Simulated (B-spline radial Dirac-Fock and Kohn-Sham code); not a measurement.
# M3 emission of Lr⁶⁺

System: the Lr⁶⁺ ion in the configuration [Rn] 5f11.

Input file task.json (cfg lists n, l and occupation; rrms is the nuclear radius in fm):

```json
{"items": [{
  "Z": 103,
  "q": 6,
  "cfg": [[1, 0, 2], [2, 0, 2], [2, 1, 6], [3, 0, 2], [3, 1, 6], [3, 2, 10], [4, 0, 2], [4, 1, 6], [4, 2, 10], [4, 3, 14], [5, 0, 2], [5, 1, 6], [5, 2, 10], [5, 3, 11], [6, 0, 2], [6, 1, 6]],
  "A": 266,
  "rrms": 5.9465,
  "do": ["binding", "quiet", "decay"],
  "holes": ["K", "L1", "L2", "L3", "M1", "M2", "M3", "M4", "M5", "N1", "N2", "N3", "N4", "N5", "N6", "N7"]
}]}
```

Run with: `python xray_run.py task.json out`

Level of theory: a relativistic independent-particle model: LDA orbitals of the hole state, radiative multipoles to third order, Auger rates from the Coulomb interaction with a continuum orbital, Dirac-Fock energies; a B-spline atomic structure program.

| line | multipole | energy (eV) | width (meV) | share (%) |
| --- | --- | --- | --- | --- |
| M3-M4 | E1 | 692.1 | 0.203 | 0.0735 |
| M3-M5 | E1 | 991.0 | 5.84 | 2.11 |
| M3-N1 | E1 | 3685.6 | 45.0 | 16.2 |
| M3-N2 | E2 | 3898.0 | 0.173 | 0.0626 |
| M3-N3 | E2 | 4344.9 | 0.150 | 0.0543 |
| M3-N4 | E1 | 4675.9 | 19.9 | 7.20 |
| Mγ | E1 | 4753.8 | 145 | 52.2 |
| M3-N6 | E2 | – | 0.461 | 0.167 |
| M3-N7 | E2 | – | 2.75 | 0.994 |
| M3-O1 | E1 | 5352.5 | 12.2 | 4.41 |
| M3-O2 | E2 | 5443.5 | 0.0440 | 0.0159 |
| M3-O3 | E2 | 5560.8 | 0.0467 | 0.0169 |
| M3-O4 | E1 | 5696.0 | 5.00 | 1.81 |
| M3-O5 | E1 | 5713.7 | 37.4 | 13.5 |
| M3-P1 | E1 | 5808.0 | 2.76 | 0.997 |
| M3-O7 | E2 | 5869.0 | 0.239 | 0.0862 |

The listed lines hold 100.0 % of the radiative rate. A dash stands for an energy that rests on an unreliable hole state. The radiative width is 0.277 eV in the length form and 0.276 eV in the velocity form; the two differ because the transition energies are not eigenvalue differences of the potential that gave the orbitals.

Values without a named source are computed, but for edge energies of neutral atoms, which are taken from tables.
